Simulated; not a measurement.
The mean radii <r> (bohr) of the occupied orbitals of an atom or ion are listed with their occupations. All-electron calculation, non-relativistic Kohn-Sham, PBE, spin-polarised, spherical densities, point nucleus. Program: a radial shooting solver on a logarithmic mesh with Libxc functionals.

| orbital | occ. | <r> |
|---|---|---|
| 1s down | 1 | 0.01680 |
| 1s up | 1 | 0.01680 |
| 2s up | 1 | 0.07040 |
| 2s down | 1 | 0.07040 |
| 2p up | 3 | 0.05938 |
| 2p down | 3 | 0.05938 |
| 3s up | 1 | 0.1756 |
| 3s down | 1 | 0.1756 |
| 3p up | 3 | 0.1666 |
| 3p down | 3 | 0.1666 |
| 3d up | 5 | 0.1445 |
| 3d down | 5 | 0.1445 |
| 4s up | 1 | 0.3765 |
| 4s down | 1 | 0.3765 |
| 4p up | 3 | 0.3765 |
| 4p down | 3 | 0.3765 |
| 4d up | 5 | 0.3740 |
| 4d down | 5 | 0.3739 |
| 4f up | 7 | 0.3638 |
| 4f down | 7 | 0.3637 |
| 5s up | 1 | 0.7864 |
| 5s down | 1 | 0.7859 |
| 5p up | 3 | 0.8229 |
| 5p down | 3 | 0.8223 |
| 5d up | 5 | 0.9251 |
| 5d down | 5 | 0.9243 |
| 6s up | 1 | 1.736 |
| 6s down | 1 | 1.741 |
| 6p up | 3 | 1.929 |
| 6p down | 3 | 1.936 |
| 5f up | 1 | 1.401 |

Name the element and its charge. Open shells, if any, are filled with parallel spins first.

Answer. Z = 90, thorium, charge +3: Th3+ in [Rn] 5f1. The 1s radius gives Z: for a bare nucleus <r> = 1.5/Z, 0.01667 bohr for Z = 90, and screening makes it slightly larger (0.01680 here). The occupations add up to 87, and the charge is Z minus that.

Timing: the calculation behind this needed 0.25 s of wall time on one thread (processor not recorded).
